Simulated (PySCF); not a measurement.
**Electron correlation in Bi²⁺ (bismuth, charge +2)**

[Xe] 4f14 5d10 6s1 6p2, high-spin 4P determinant (an excited configuration). Calculation: PySCF 2.14, in aug-cc-pVQZ-DK3; scalar relativity by spin-free X2C-1e. Frozen: [Xe] 4f14 5d10; 3 electrons correlated.

```json
{"level": "CCSD", "correlation energy (mhartree)": "-9.43"}
{"level": "(T)", "correlation energy (mhartree)": "-0.04"}
{"level": "CCSD(T)", "correlation energy (mhartree)": "-9.47"}
```

Diagnostics: T1 = 0.0019, D1 = 0.0035, largest double amplitude 0.028.

Spin-orbit coupling is strong in this species (close to jj coupling), so the high-spin LS determinant is a model state, not a physical level.

Cost of the coupled-cluster step: 14 s of wall time on 1 thread of Neoverse-V2 (shared host), for 3 correlated electrons.

Iterations:

```
CC2 = 0
CCSD nocc = (np.int64(3), np.int64(0)), nmo = (79, 79)
frozen orbitals [[0, 1, 2, 3, 4, 5, 6, 7, 8, 9, 10, 11, 12, 13, 14, 15, 16, 17, 18, 19, 20, 21, 22, 23, 24, 25, 26, 27, 28, 29, 30, 31, 32, 33, 34, 35, 36, 37, 38], [0, 1, 2, 3, 4, 5, 6, 7, 8, 9, 10, 11, 12, 13, 14, 15, 16, 17, 18, 19, 20, 21, 22, 23, 24, 25, 26, 27, 28, 29, 30, 31, 32, 33, 34, 35, 36, 37, 38]]
max_cycle = 100
direct = 0
conv_tol = 1e-08
conv_tol_normt = 1e-06
diis_space = 8
diis_start_cycle = 0
Init t2, MP2 energy = -0.00701260407416897
Init E_corr(UCCSD) = -0.00701260408156052
cycle = 1  E_corr(UCCSD) = -0.00872563643383486  dE = -0.00171303235  norm(t1,t2) = 0.0163075
cycle = 2  E_corr(UCCSD) = -0.00920934064890461  dE = -0.000483704215  norm(t1,t2) = 0.0053893
cycle = 3  E_corr(UCCSD) = -0.0094376343808876  dE = -0.000228293732  norm(t1,t2) = 0.00191105
cycle = 4  E_corr(UCCSD) = -0.00943356770183889  dE = 4.06667905e-06  norm(t1,t2) = 0.000146595
cycle = 5  E_corr(UCCSD) = -0.00943375078169179  dE = -1.83079853e-07  norm(t1,t2) = 1.08426e-05
cycle = 6  E_corr(UCCSD) = -0.00943373040106761  dE = 2.03806242e-08  norm(t1,t2) = 1.58811e-06
cycle = 7  E_corr(UCCSD) = -0.00943373764473108  dE = -7.24366347e-09  norm(t1,t2) = 1.5681e-07
UCCSD converged
E(UCCSD) = -21525.70942520476  E_corr = -0.009433737644731077
UCCSD(T) correction = -4.29771379715884e-05
```

Spin-orbit coupling is strong in this species, so the high-spin LS determinant is a model state.
